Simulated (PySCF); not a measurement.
## The second ionisation energy along the noble gases

All values are computed (PySCF 2.14, energy differences of UHF-based or UKS calculations, no spin-orbit coupling). Values in eV. The last column holds reference values (NIST; (s) semi-empirical, (t) theoretical, else measured). Unmarked ones compare directly (S terms, centres of terms, or small fine structure); those marked * lie between the lowest fine-structure levels and include a spin-orbit shift.

```json
{"element": "He (aug-cc-pVDZ, non-relativistic)", "configurations": "1s1 → no electrons", "UHF": "54.269", "PBE": "54.115", "PBE0": "54.194", "SCS-MP2 (valence)": "n/a", "CCSD (valence)": "n/a", "CCSD(T) (valence)": "n/a", "reference": "54.418 (t)"}
{"element": "Ne (aug-cc-pVDZ, non-relativistic)", "configurations": "[He] 2s2 2p5 → [He] 2s2 2p4", "UHF": "39.321", "PBE": "41.219", "PBE0": "41.077", "SCS-MP2 (valence)": "40.480", "CCSD (valence)": "40.477", "CCSD(T) (valence)": "40.499", "reference": "40.963 *"}
{"element": "Ar (aug-cc-pV(D+d)Z, non-relativistic)", "configurations": "[Ne] 3s2 3p5 → [Ne] 3s2 3p4", "UHF": "26.397", "PBE": "27.621", "PBE0": "27.631", "SCS-MP2 (valence)": "27.109", "CCSD (valence)": "27.074", "CCSD(T) (valence)": "27.089", "reference": "27.630 *"}
{"element": "Xe (aug-cc-pVDZ-PP with ECP28MDF, ECP)", "configurations": "[Kr] 4d10 5s2 5p5 → [Kr] 4d10 5s2 5p4", "UHF": "20.109", "PBE": "21.078", "PBE0": "21.126", "SCS-MP2 (valence)": "20.602", "CCSD (valence)": "20.608", "CCSD(T) (valence)": "20.618", "reference": "20.975 (s) *"}
{"element": "Rn (aug-cc-pVDZ-PP with ECP60MDF, ECP)", "configurations": "[Xe] 4f14 5d10 6s2 6p5 → [Xe] 4f14 5d10 6s2 6p4", "UHF": "18.879", "PBE": "19.855", "PBE0": "19.892", "SCS-MP2 (valence)": "19.341", "CCSD (valence)": "19.368", "CCSD(T) (valence)": "19.377", "reference": "18.99 ± 0.06 (t) *"}
```

Q: Fill in the row of Kr (aug-cc-pVDZ-PP with ECP10MDF, ECP) ([Ar] 3d10 4s2 4p5 → [Ar] 3d10 4s2 4p4).

A: UHF 23.246; PBE 24.265; PBE0 24.315; SCS-MP2 (valence) 23.824; CCSD (valence) 23.824; CCSD(T) (valence) 23.835; reference 24.360 * (eV).

For a one-electron ion UHF is exact up to the basis, with infinite nuclear mass and no QED.

For Rn a determinant mixes LS terms or the coupling is close to jj, so these rows are model values.

"Valence" correlates the outer s and p shells and, in groups 3 to 12 and the f block, the outer d or f shell, open or full, or the next shell where the ion has no valence electron left; the wider scheme adds the next inner shell.
